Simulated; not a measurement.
Q: Coherent X-ray form factor from a spherical all-electron density. Method: scalar-relativistic Kohn-Sham, SCAN, spin-polarised, spherical densities, finite nucleus; meta-GGA in the generalised Kohn-Sham scheme; Fermi nuclear charge, rms radius of each element as measured or else 0.836 A^(1/3) + 0.57 fm; computed with a radial shooting solver on a logarithmic mesh with Libxc functionals.

sin(theta)/lambda (1/angstrom),f0 (electrons)
0.05,85.061
0.1,82.461
0.15,78.738
0.2,74.517
0.25,70.293
0.3,66.339
0.4,59.465
0.5,53.655
0.6,48.558
0.8,40.178
1,33.847
1.25,27.737
1.5,22.941
2,16.778

The species is in the configuration that NIST lists as its ground one. Which atom or ion scatters so?

A: The actinium ion Ac3+, [Rn]. Extrapolating in s^2 from the first two rows gives f0(0) = 85.9, near the electron count 86; among species with that count, the fall with angle is slower the higher Z, and the table is that of Z = 89; from so few rows the species is fixed only to a neighbour or two.

The calculation behind this took 0.43 s (wall time) on one thread (processor not recorded).
